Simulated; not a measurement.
```yaml
crystal:
  periodic: [false, false, false]
  atoms:
    - {symbol: F, position_ang: [1.596434, -1.013311, 0.254692]}
    - {symbol: C, position_ang: [0.430987, -0.576994, -0.269769]}
    - {symbol: Br, position_ang: [-0.050651, -1.597502, -1.812651]}
    - {symbol: C, position_ang: [0.156284, 0.872102, -0.216647]}
    - {symbol: C, position_ang: [-0.606664, -0.103710, 0.666948]}
    - {symbol: H, position_ang: [0.916644, 1.482622, 0.254868]}
    - {symbol: H, position_ang: [-0.364529, 1.329615, -1.046713]}
    - {symbol: H, position_ang: [-1.643269, -0.305883, 0.434242]}
    - {symbol: H, position_ang: [-0.346736, -0.133241, 1.718029]}
basis:
  gaussian: {orbitals: aug-cc-pVDZ, point_charges: [{charge: -1.00, position_ang: [5.652, 0.739, -0.111]}]}
hamiltonian: {xc: {name: B3LYP}}
output: {forces: true}
```

```sh
$ dft run in.yaml --threads 4 --pin off --events-out ev --progress --plain --max-ram 10444MiB
```

It prints (some lines left out):

```
Functional definition: B3LYP
1654 factors; integrals over basis functions are off by at most 3.7e-4 eV
mean field evaluation 1: about -75929.5381 eV, gradient 6.2e1 eV
mean field evaluation 2: about -75917.9294 eV, gradient 8.9e1 eV
mean field evaluation 4: about -75938.9120 eV, gradient 6.8e0 eV
mean field evaluation 8: about -75938.9977 eV, gradient 6.2e-2 eV
mean field evaluation 16: about -75938.9977 eV, gradient 2.0e-5 eV
mean field -75938.99772849 eV, -2790.7066932205 hartree, gradient 2.0e-5 eV, S^2 0.000000; 0 other end points of the search recorded, 0 dependent functions left out
reference -75938.99804923 eV, -2790.7067050075 hartree; 33, 33 occupied and 131, 131 virtual orbitals, 1654 factors
Total energy: -75938.99804923 eV, -2790.7067050075 hartree
Atom 0 at     1.596434    -1.013311     0.254692 Å, force     0.329922    -0.232960     0.170611 eV/Å
Atom 1 at     0.430987    -0.576994    -0.269769 Å, force     0.241652     0.095587     0.076846 eV/Å
Atom 2 at    -0.050651    -1.597502    -1.812651 Å, force    -0.192816    -0.391280    -0.553302 eV/Å
Atom 3 at     0.156284     0.872102    -0.216647 Å, force     0.104975     0.416096    -0.106280 eV/Å
Atom 4 at    -0.606664    -0.103710     0.666948 Å, force    -0.384723    -0.065796     0.341022 eV/Å
Atom 5 at     0.916644     1.482622     0.254868 Å, force     0.219980     0.102059     0.036886 eV/Å
Atom 6 at    -0.364529     1.329615    -1.046713 Å, force    -0.106757     0.107383    -0.179246 eV/Å
Atom 7 at    -1.643269    -0.305883     0.434242 Å, force    -0.247810    -0.057791    -0.026763 eV/Å
Atom 8 at    -0.346736    -0.133241     1.718029 Å, force     0.048857    -0.019179     0.229429 eV/Å
Dipole moment:    -0.034634     0.412025     0.216086 e Å
```

Run time 1.5 s (4 threads of an AMD EPYC 9R45 on a shared host); peak host memory 0.53 GiB.
